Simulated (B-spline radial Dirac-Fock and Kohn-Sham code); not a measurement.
## No²⁺: N7-O45O45 lines in intermediate coupling

System: No²⁺, [Rn] 5f14.

Model: relaxed Dirac-Fock hole states (ΔSCF) with Breit and QED corrections and a finite nucleus. Program: an atomic code on a B-spline grid. The two-hole levels come from diagonalising the Coulomb interaction among the jj configurations; intensities are independent-particle Coulomb rates. Kinetic energies are from the vacuum level. Correlation and solid-state effects are left out.

| kinetic energy (eV) | J | leading jj holes (weight) | leading LS term (weight) | intensity (%) |
| --- | --- | --- | --- | --- |
| 245.6 | 0 | O4O4 (0.98) | ¹S0 (0.53) | 2.4 |
| 251.9 | 2 | O4O4 (0.99) | ³F2 (0.59) | 2.9 |
| 265.4 | 4 | O4O5 (0.99) | ¹G4 (0.87) | 49.7 |
| 266.0 | 1 | O4O5 (1.00) | ³P1 (1.00) | 0.2 |
| 267.0 | 2 | O4O5 (0.99) | ³P2 (0.51) | 5.2 |
| 269.4 | 3 | O4O5 (1.00) | ³F3 (1.00) | 7.2 |
| 278.0 | 0 | O5O5 (0.98) | ³P0 (0.53) | 0.2 |
| 282.9 | 2 | O5O5 (1.00) | ¹D2 (0.49) | 9.5 |
| 285.1 | 4 | O5O5 (0.99) | ³F4 (0.87) | 22.6 |

The strongest line, by its leading LS label ¹G4, lies at 265.4 eV. The mean weight of the leading component is 0.99 in jj and 0.71 in LS coupling, so jj labels describe these levels better.

Values without a named source are computed, but for edge energies of neutral atoms, which are taken from tables.
